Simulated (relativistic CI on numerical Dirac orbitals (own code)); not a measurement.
# One change at a time: Rn LXIII

Base calculation: Dirac-Coulomb-Breit CI, separate exchange-only KLI orbitals for each configuration, model QED, unscaled Slater integrals.

Configurations in the expansion (outside the closed core [Ne]): 3s²3p⁶3d⁶, 3s²3p⁵3d⁷, 3s²3p⁴3d⁸, 3s3p⁶3d⁷, 3p⁶3d⁸, 3s3p⁵3d⁸, 3s²3p⁶3d⁵4s, 3s²3p⁶3d⁵4p, 3s²3p⁴3d⁷4s, 3s²3p⁶3d⁵4d, 3s²3p⁴3d⁷4p, 3s²3p⁵3d⁶4s, 3s²3p⁶3d⁵4f, 3s²3p⁴3d⁷4d, 3s3p⁵3d⁷4s, 3s²3p⁵3d⁶4p, 3s²3p⁵3d⁶4d, 3s²3p⁶3d⁴4s², 3s3p⁶3d⁶4s, 3p⁶3d⁷4s, 3s²3p⁶3d⁵5s, 3p⁶3d⁷4p, 3p⁶3d⁷4d, 3s3p⁶3d⁵4s². Levels of other configurations are missing.

The lowest level and the first level of each name with at least 55 % of one term (blank where a level has no safe partner in the second run):

```
         Level  Base (eV)  Shift (eV)
 3s²3p⁶3d⁶ ³F4      0.000       0.000
 3s²3p⁶3d⁶ ³P0     34.185      +0.172
 3s²3p⁶3d⁶ ⁵D3    135.317      -0.058
 3s²3p⁶3d⁶ ³H6    145.034      -0.233
 3s²3p⁶3d⁶ ³G5    145.371      -0.153
 3s²3p⁶3d⁶ ³P1    175.540      +0.210
 3s²3p⁶3d⁶ ³F3    176.564      +0.124
 3s²3p⁶3d⁶ ⁵D2    276.591      +0.021
 3s²3p⁶3d⁶ ⁵D0    279.820      -0.173
 3s²3p⁶3d⁶ ³H5    288.313      -0.211
 3s²3p⁶3d⁶ ¹I6    291.781      -0.304
 3s²3p⁶3d⁶ ¹S0    368.310      +0.187
3s²3p⁵3d⁷ ⁵G°6    531.247      -0.094
3s²3p⁵3d⁷ ³P°0    544.995      +1.226
```

At this charge energies of transitions that change n are usually good to better than 1 %, and those within a shell (Δn = 0) to a few per cent.

Q: One thing was changed in a second run, which moved the levels as shown. Which?
A. QED terms removed
B. P86 correlation estimate
C. Breit term removed
D. only the first 3 configurations

A: D. Only the first 3 configurations. With fewer configurations the levels that remain lose their mixing partners.

LS names give the leading component of a level, which can be under half, so a name can repeat, a term be missing and a line seem to break the LS rules.

Run times: of two timed runs behind this, the shorter needed 0.44 s of wall time and the longer 19 s, on one thread (processor not recorded).
